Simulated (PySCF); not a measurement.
Choosing a molecule for a target property.

All species are isolated and taken at one optimised geometry, non-relativistic unless stated; the electronic structure was computed with PySCF and density fitting.

The conformers computed, where there is a choice (atom-mapped SMILES and torsion angles):
- `[N:1]#[C:2][CH2:3][CH2:4][P@@H:5](=[S:6])[c:7]1[cH:8][cH:9][s:10][cH:11]1`: C2–C3–C4–P5 64°, C3–C4–P5–S6 53°, C4–P5–C7–C8 -95°
- `[CH3:1]/[CH:2]=[CH:3]/[CH2:4][SiH2:5][SiH2:6][NH:7][CH3:8]`: C2–C3–C4–Si5 -100°, C3–C4–Si5–Si6 61°, C4–Si5–Si6–N7 -174°, Si5–Si6–N7–C8 -54°
- `[CH2:1]=[CH:2]/[CH:3]=[C:4]1/[CH2:5][C@@H:6]([CH3:7])[C:8]1=[CH2:9]`: C1–C2–C3–C4 178°
- `[CH3:1][CH2:2][C:3]([CH3:4])([CH3:5])[C:6](=[O:7])[F:8]`: C1–C2–C3–C4 61°, C2–C3–C6–O7 125°

The conformers of `C#CC1(C=C)CCCC1` and `C[C@@H]1CC[C@@H](CF)O1` aren't listed.

Problem. Wanted: HOMO energy below -7.3 eV (PBE0/pcSseg-1) and HOMO–LUMO gap above 8 eV (PBE0/pcSseg-1), at GFN2-xTB geometries. Which candidate meets both?
A. `O1[C@H](C)CC[C@H]1CF`
B. `N#CCC[P@@H](=S)c1ccsc1`
C. `C/C=C/C[SiH2][SiH2]NC`
D. `C#CC1(C=C)CCCC1`
E. `CCC(C)(C)C(=O)F`
F. `C=C/C=C1/C[C@@H](C)C1=C`

Solution. E. Computed values:
```csv
species,HOMO energy,HOMO–LUMO gap
CCC(C)(C)C(=O)F,-8.68 eV,8.39 eV
C#CC1(C=C)CCCC1,-7.40 eV,7.81 eV
O1[C@H](C)CC[C@H]1CF,-7.23 eV,8.66 eV
N#CCC[P@@H](=S)c1ccsc1,-6.93 eV,5.62 eV
C/C=C/C[SiH2][SiH2]NC,-6.54 eV,6.38 eV
C=C/C=C1/C[C@@H](C)C1=C,-6.11 eV,4.62 eV
```

Problem. Wanted: smallest rotational constant above 0.7 GHz (GFN2-xTB) and dipole moment above 0.7 D (PBE0/pcSseg-1), at GFN2-xTB geometries. Which candidate meets both?
A. `N#CCC[P@@H](=S)c1ccsc1`
B. `C=C/C=C1/C[C@@H](C)C1=C`
C. `C(CC)(C)(C)C(=O)F`
D. `C/C=C/C[SiH2][SiH2]NC`

Solution. C. Computed values:
```csv
species,smallest rotational constant,dipole moment
N#CCC[P@@H](=S)c1ccsc1,0.345 GHz,5.50 D
C/C=C/C[SiH2][SiH2]NC,0.534 GHz,0.84 D
C=C/C=C1/C[C@@H](C)C1=C,0.766 GHz,0.56 D
C(CC)(C)(C)C(=O)F,1.640 GHz,3.13 D
```

Run times: 6 timed runs behind this (PBE0/pcSseg-1 NMR shielding; inputs of 19 to 23 atoms) needed 32 to 86 s of wall time each (median 63 s), on one thread of various Arm Neoverse processors (where recorded). Some hosts were shared with other jobs, which can slow a run.
